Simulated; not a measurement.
A set of 12 reactions (substitution), with CCSD(T)/CBS values in kJ/mol:

```json
{"reaction": "`N[CH2][GeH3]` + `N=CO` → `N=COCN` + GeH₄", "ΔE": "54.0"}
{"reaction": "`BC(C)N=C=C` + `[OH][Ga]([OH])[OH]` → `C[O][Ga]([OH])[OH]` + `BCN=C=C`", "ΔE": "65.9"}
{"reaction": "`C=C(C)CCC` + H₂Te → `C=C(C)[TeH]` + `CCC`", "ΔE": "-1.2"}
{"reaction": "`C=NCO` + `[OH][SbH2]` → `C=NC[O][SbH2]` + H₂O", "ΔE": "-13.0"}
{"reaction": "`CN[SiH2][AlH2]` + `C=C(N)N` → `C=C(N)NC` + `N[SiH2][AlH2]`", "ΔE": "-10.8"}
{"reaction": "`CC(O)(O)[TeH]` + H₂S → `CC(O)(O)S` + H₂Te", "ΔE": "0.9"}
{"reaction": "`C[SiH](F)[SnH3]` + `CNC` → `CN(C)C` + `F[SiH2][SnH3]`", "ΔE": "66.7"}
{"reaction": "`C=CN[SiH2]C` + `N#CCCO` → `COCCC#N` + `C=CN[SiH3]`", "ΔE": "92.4"}
{"reaction": "`C[SiH2]OCO` + `C[CH2][Ge][OH]` → `C[CH2][Ge][O]C` + `OCO[SiH3]`", "ΔE": "109.0"}
{"reaction": "`BC(C)=C=C` + H–F → `C=C=C(C)F` + BH₃", "ΔE": "129.3"}
{"reaction": "`CC#CC#CC` + `NC1(O)C=N1` → `CNC1(O)C=N1` + `C#CC#CC`", "ΔE": "55.2"}
{"reaction": "`CCOC#N` + `OC(=S)S` → `CCOC(=S)S` + `N#CO`", "ΔE": "25.2"}
```

Computed with an electronic-structure code on PBE0-D4/def2-TZVP structures; ΔE is electronic, products minus reactants. CCSD(T)/CBS is the MP2 limit (def2-TZVPP, def2-QZVPP) plus CCSD(T) − MP2 in def2-TZVPP, frozen cores. This one scheme is used for every species. DFT in def2-TZVPP. B3LYP here is the variant with VWN-RPA as its local correlation; programs differ in this. def2 core potentials past Kr. For Ga, Ge, Sb, Sn, Te outer-core shells are correlated without core-valence functions, which leaves a few kJ/mol of doubt a bond. Scalar relativity is left out up to krypton. One conformer a species, not always the lowest.

**Question.** Give the mean, mean absolute and largest difference (level minus CCSD(T)/CBS, kJ/mol) for: PBE-D4, r2SCAN-D4, PBE0-D4, B3LYP-D4, B2PLYP, r2SCAN, PBE0, B3LYP, HF/def2-TZVPP, CCSD(T)/def2-TZVPP, MP2/def2-QZVPP, HF/CBS(def2), MP2/CBS(def2), CCSD/CBS(def2). (An estimate is asked.)

**Answer.** The program gave:
| level | mean | mean absolute | largest |
| --- | --- | --- | --- |
| PBE-D4 | -0.8 | 3.8 | 8.1 |
| r2SCAN-D4 | -0.3 | 3.9 | -9.7 |
| PBE0-D4 | 0.2 | 3.4 | 8.0 |
| B3LYP-D4 | -3.0 | 5.0 | -11.6 |
| B2PLYP | -1.7 | 4.6 | -9.7 |
| r2SCAN | -0.2 | 4.2 | -9.5 |
| PBE0 | 0.5 | 4.9 | 10.8 |
| B3LYP | -2.5 | 7.6 | -18.3 |
| HF/def2-TZVPP | -4.6 | 12.5 | -26.0 |
| CCSD(T)/def2-TZVPP | -1.9 | 3.0 | -6.1 |
| MP2/def2-QZVPP | 2.2 | 4.0 | 12.5 |
| HF/CBS(def2) | -4.7 | 12.5 | -25.5 |
| MP2/CBS(def2) | 3.0 | 5.3 | 14.9 |
| CCSD/CBS(def2) | 0.1 | 1.5 | -3.1 |

The largest T1 diagnostic in the set is 0.017, for `OC(=S)S` (customary mark 0.02).

CCSD(T)/CBS is a level of theory with its own doubt, and the functionals carry their triple-zeta basis error, so these figures describe this set and don't rank the functionals.

Wall-clock times of runs on species here (2 to 18 atoms): PBE-D4/def2-TZVPP single point (47 runs), 0.2 to 7.5 s each on 2 to 4 threads, plus one NVIDIA H100 GPU for 4 of the runs; r2SCAN-D4/def2-TZVPP single point (47 runs), 0.45 to 8.5 s each on 2 to 4 threads, plus one NVIDIA H100 GPU for 4 of the runs; MP2/def2-QZVPP single point (37 runs), 3.3 to 35 s each on 2 to 4 threads, plus one NVIDIA H100 GPU for 5 of the runs; PBE0-D4/def2-TZVP vibrational analysis (32 runs), 0.8 s to 4.2 min each on 2 to 4 threads, plus one NVIDIA H100 GPU for 2 of the runs. They ran on various AMD EPYC, Arm Neoverse and Intel Xeon processors (where recorded). Some hosts and some GPUs were shared, and the program was a development build.
